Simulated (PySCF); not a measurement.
**Property card for `COCC(C)(C)[S-]`**

Compound: C5H11OS (charge -1).
Numbering: `[CH3:1][O:2][CH2:3][C:4]([CH3:5])([CH3:6])[S-:7]` (hydrogens: H8, H9, H10 on C1; H11, H12 on C3; H13, H14, H15 on C5; H16, H17, H18 on C6)

Some functional groups and rings: ether.

**GFN2-xTB geometry**

```yaml
Point_group_of_the_GFN2-xTB_geometry: Cs
Rotational_constants_A_B_C_of_the_GFN2-xTB_geometry: 3.533, 1.244, 1.159 GHz
```

From PBE0/pcSseg-1 ground state and GIAO shieldings, non-relativistic (PySCF):

```yaml
HOMO_energy: 0.25 eV
LUMO_energy: 4.78 eV
HOMO–LUMO_gap: 4.53 eV
Lowest_Hirshfeld_atomic_charge: -0.61 e on S7
Highest_Hirshfeld_atomic_charge: +0.03 e on H9
13C_chemical_shifts_computed_TMS_as_zero_by_class: 94.8 (C3), 60.4 (C1), 42.7 (C4), 37.2 (C5/C6) ppm
1H_chemical_shifts_computed_TMS_as_zero_by_class: 3.45 (H11/H12), 3.32 (H8/H9/H10), 1.26 (H13/H14/H15/H16/H17/H18) ppm
Isotropic_shieldings_of_nuclei_other_than_C_and_H_by_class: 296 (O2), 503 (S7) ppm
Mayer_bond_orders_between_heavy_atoms: C1–O2 0.99, O2–C3 0.85, C3–C4 0.97, C4–C5 0.97, C4–C6 0.97, C4–S7 1.13
```

Monoisotopic mass of the ion (most abundant isotopes, electron mass counted): 119.0536 u.

The rotational constants make it an asymmetric top with κ = (2B − A − C)/(A − C) = -0.93, nearer the prolate limit (−1). With B = h/(8π²I), that is 505.379 GHz u Å² over I, the principal moments of inertia are 143.0, 406.1 and 436.1 u Å² (most abundant isotopes).

Isolated species at its GFN2-xTB geometry (one conformer only). NMR classes are plain means over equivalent atoms (diastereotopic ones count apart unless rotation or inversion swaps them), as if these changed places fast; in this geometry the members of some classes differ. The HOMO energy is positive, so at this level the finite basis confines the outermost electrons. No diffuse functions stand in pcSseg-1, which bears on an anion's orbital energies.

For the NMR shielding job (PBE0/pcSseg-1), hardware: one thread of an AMD EPYC 9R14, shared host. Cost: 25 s of wall time (with the writing of density and orbital grids), 0.82 GiB resident at most.

Conformer computed: `[CH3:1][O:2][CH2:3][C:4]([CH3:5])([CH3:6])[S-:7]`: C1–O2–C3–C4 180°, O2–C3–C4–C5 61°.
